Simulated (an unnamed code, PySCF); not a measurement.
C3H8Be (SMILES [BeH][CH](C)C), singlet, at a GFN2-xTB geometry (such geometries of metal compounds can be far from the true shape), atoms displaced at random by about 0.08 Å a coordinate. Base run: PySCF with R2SCAN/6-31G, gradient.

The PySCF input:
```python
from pyscf import gto, scf, dft

mol = gto.Mole()
mol.atom = '''
    Be   -0.03204526    0.22177767    1.54038855
    H     0.10776412    0.10845565    2.85366704
    C    -0.31249428    0.40287023   -0.15790662
    C    -0.55512276   -1.20674526    0.03145794
    C     0.84593802    0.67939355   -0.98944590
    H    -1.19695677    0.84403063   -0.48199323
    H    -0.58454175   -1.43610222   -0.97933225
    H     0.15189102   -1.67562213    0.56843425
    H    -1.49512345   -1.38441259    0.60488194
    H     0.98959679    1.73975883   -1.05372707
    H     0.79499262    0.34301936   -1.97257445
    H     1.71013194    0.31257328   -0.55816004
'''
mol.basis = '6-31g'
mol.verbose = 4
mol.build()

mf = dft.RKS(mol)
mf.xc = 'r2scan'
mf.kernel()
g = mf.nuc_grad_method()
grad = g.kernel()
```

Programs used: unnamed code, PySCF; a row that names a program was run with it.

The coordinate followed is z of atom 8.

The base run was repeated with changes; each row names its change, and settings that it needs were set with it.

```csv
change,dE/dx (Eh/bohr),net force (Eh/bohr)
base,-0.031658,0.000190
grids.level = 0; grid_response = on,-0.030967,0.000000
grids.level = 1; grid_response = off,-0.031625,0.001767
density fitting = on,-0.031649,0.000190
finite difference step (bohr) = 1e-5; conv_tol = 1e-11,-0.031654,-
grids.level = 5; grid_response = on,-0.031658,0.000000
conv_tol = 1e-11,-0.031658,0.000190
grids.level = 1; grid_response = on,-0.031540,0.000000
code = unnamed,-0.031658,0.000000
density fitting = on; auxbasis_response = off,-0.031672,0.000599
finite difference step (bohr) = 0.05; conv_tol = 1e-11,-0.031647,-
finite difference step (bohr) = 0.2; conv_tol = 1e-11,-0.031523,-
```

The net force is zero for an exact gradient.
